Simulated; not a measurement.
All-electron atom: Rf in [Rn] 5f14 6d2 7s2.

Method: scalar-relativistic Kohn-Sham, PBE, spin-polarised, spherical densities, point nucleus; open shells are filled with parallel spins first (spin-orbit coupling, left out, can overturn this in heavy ions); hard spherical wall at 4 bohr; computed with a radial shooting solver on a logarithmic mesh with Libxc functionals.

Energy parts (hartree):
| part | energy |
|---|---|
| total | -38524.0721 |
| kinetic | 48614.5517 |
| electron-nucleus | -100613.9131 |
| Hartree | 14069.2253 |
| exchange-correlation | -593.9359 |

Orbitals (lengths in bohr, moments of r in powers of bohr; r(90%) holds 90 % of the orbital's charge):
orbital  occ.  eigenvalue (hartree)  r(90%)       <r^4>
1s up       1             -5817.706  0.0211   9.732e-08
1s down     1             -5817.706  0.0211   9.732e-08
2s up       1             -1142.948  0.0739  0.00001247
2s down     1             -1142.947  0.0739  0.00001247
2p up       3             -896.6622  0.0752  0.00001338
2p down     3             -896.6610  0.0752  0.00001338
3s up       1             -299.1779   0.180   0.0004404
3s down     1             -299.1778   0.180   0.0004404
3p up       3             -232.7454   0.194   0.0005950
3p down     3             -232.7453   0.194   0.0005950
3d up       5             -186.6700   0.184   0.0004699
3d down     5             -186.6693   0.184   0.0004699
4s up       1             -81.30192   0.373    0.008409
4s down     1             -81.30100   0.373    0.008409
4p up       3             -59.77101   0.414     0.01275
4p down     3             -59.77017   0.414     0.01275
4d up       5             -42.20817   0.437     0.01557
4d down     5             -42.20714   0.437     0.01557
4f up       7             -24.91396   0.436     0.01513
4f down     7             -24.91306   0.436     0.01512
5s up       1             -19.01380   0.738      0.1313
5s down     1             -19.01154   0.738      0.1313
5p up       3             -12.03844   0.851      0.2310
5p down     3             -12.03675   0.851      0.2310
5d up       5              -5.90328   0.997      0.4322
5d down     5              -5.90180   0.997      0.4314
5f up       7              -0.32706    1.51       2.423
5f down     7              -0.31844    1.49       2.313
6s up       1              -2.54349    1.63       3.104
6s down     1              -2.52870    1.62       3.051
6p up       3              -0.94501    2.16       9.046
6p down     3              -0.91261    2.14       8.821
6d up       2               0.22973    2.94       29.99
6d down     0               0.27886    2.94       29.93
6f up       0               1.08286    3.30       56.83
6f down     0               1.12937    3.31       57.38
7s up       1               0.16388    3.18       46.98
7s down     1               0.21268    3.18       47.30
7p up       0               0.66552    3.33       58.79
7p down     0               0.70616    3.33       59.29
7d up       0               1.49583    3.42       59.07
7d down     0               1.52951    3.42       59.33

The highest occupied level is 6d up at 6.251 eV. Summed over all electrons, <r^2> = 66.54 bohr^2, which gives a Langevin (diamagnetic) susceptibility term of -52.7 x 10^-6 cm^3/mol.

Timing: the calculation behind this needed 0.43 s on one thread (processor not recorded).
